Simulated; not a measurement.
Consider the ligand exchange at the Si–C bond: `F[SiH2]C#C[SiH2]Cl` + `CC[NH][GeH3]` → `CC[N]([GeH3])[SiH2]Cl` + `C#C[SiH2]F`.

Isolated molecules relaxed with PBE0-D4/def2-TZVP; ΔE leaves out vibrations. CCSD(T)/CBS is the MP2 limit (def2-TZVPP, def2-QZVPP) plus CCSD(T) − MP2 in def2-TZVPP, frozen cores. This one scheme is used for every species. For Ge outer-core shells are correlated without core-valence functions, which leaves a few kJ/mol of doubt a bond. Scalar relativity is left out up to krypton. Each species was taken in one conformer, which may not be the lowest.

```tsv
species	CCSD/CBS(def2) energy (Eh)
`F[SiH2]C#C[SiH2]Cl`	-1216.26829
`CC[NH][GeH3]`	-2212.29633
`CC[N]([GeH3])[SiH2]Cl`	-2961.82557
`C#C[SiH2]F`	-466.75558
```

(1) Work out ΔE.

Largest T1 diagnostic among the species: 0.012.

Answers

(1) ΔE = (-2961.82557) + (-466.75558) − (-1216.26829) − (-2212.29633) = -0.01653 Eh = -43.4 kJ/mol. CCSD(T)/CBS gives -44.9 kJ/mol.

In def2-TZVPP, CCSD(T) changes the Hartree–Fock value by −13.4 kJ/mol (the triples alone add −1.5 kJ/mol) and MP2 changes it by −14.7 kJ/mol. Leaving LDA and LC-ωPBE aside and taking each functional with its dispersion term where it has one, the values, not all of them listed here, spread over 11.1 kJ/mol, from BHLYP-D4 to B2PLYP. LDA lies −15.9 kJ/mol from PBE without D4. The D4 term adds −15.1 kJ/mol with B3LYP and −8.6 kJ/mol with PBE0; it sums over pairs of atoms, weighted by their polarisabilities, and B3LYP, whose exchange is more repulsive, gets the larger term.

B3LYP here is the variant with VWN-RPA as its local correlation; programs differ in this.

Wall-clock times of runs on species here (7 to 16 atoms): LC-wPBE/def2-TZVPP single point (3 runs), 1.9 to 4 s each on 2 to 3 threads, plus one NVIDIA H100 GPU for one of the runs; PBE0-D4/def2-TZVP vibrational analysis (4 runs), 75 s to 4.4 min each on 2 to 4 threads, plus one NVIDIA H100 GPU for 2 of the runs. They ran on AMD EPYC 7R13 or Intel Xeon Platinum 8259CL (where recorded). Some hosts and some GPUs were shared with other jobs. The program was a development build.
